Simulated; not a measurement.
cyclobutene (C₄H₆), singlet, at a GFN2-xTB geometry. Base run: B3LYP/6-31G run with an electronic-structure code.

Here is a job for the program.
Input:
```yaml
crystal:
  periodic: [false, false, false]
  atoms:
    - {symbol: C, position_ang: [0.00522404, -0.65803470, 0.81160491]}
    - {symbol: C, position_ang: [0.00258559, 0.67078963, 0.80110802]}
    - {symbol: C, position_ang: [-0.00181609, -0.78077129, -0.68679068]}
    - {symbol: C, position_ang: [-0.00489486, 0.76981077, -0.69903932]}
    - {symbol: H, position_ang: [0.01043100, -1.40624811, 1.58354624]}
    - {symbol: H, position_ang: [0.00479724, 1.43111936, 1.56113280]}
    - {symbol: H, position_ang: [-0.89062366, -1.24422161, -1.11243761]}
    - {symbol: H, position_ang: [0.88461218, -1.24076490, -1.12106160]}
    - {symbol: H, position_ang: [0.87971347, 1.22640274, -1.14055069]}
    - {symbol: H, position_ang: [-0.89552237, 1.22294603, -1.13192670]}
basis:
  gaussian:
    orbitals: 6-31G
hamiltonian:
  xc: b3lyp
```

Variants of this job, named by their change:

| change | E (Eh) |
|---|---|
| base | -155.93015 |
| functional = pbe0 | -155.73730 |
| functional = blyp | -155.84064 |
| functional = SVWN5 | -154.45641 |
| functional = pbe0; dispersion = d3bjatm | -155.74268 |
| functional = hse06 | -155.72777 |
| functional = revpbe | -155.88908 |
| functional = b3lyp5 | -155.82033 |
| functional = B2GP-PLYP | -155.61197 |
| functional = wB97X-V | -155.88288 |
| functional = b3lyp; dispersion = d3bj | -155.94114 |
| functional = wB97M-V | -155.84644 |
| functional = B2PLYP | -155.67342 |

Total energies compare only within one method and basis.
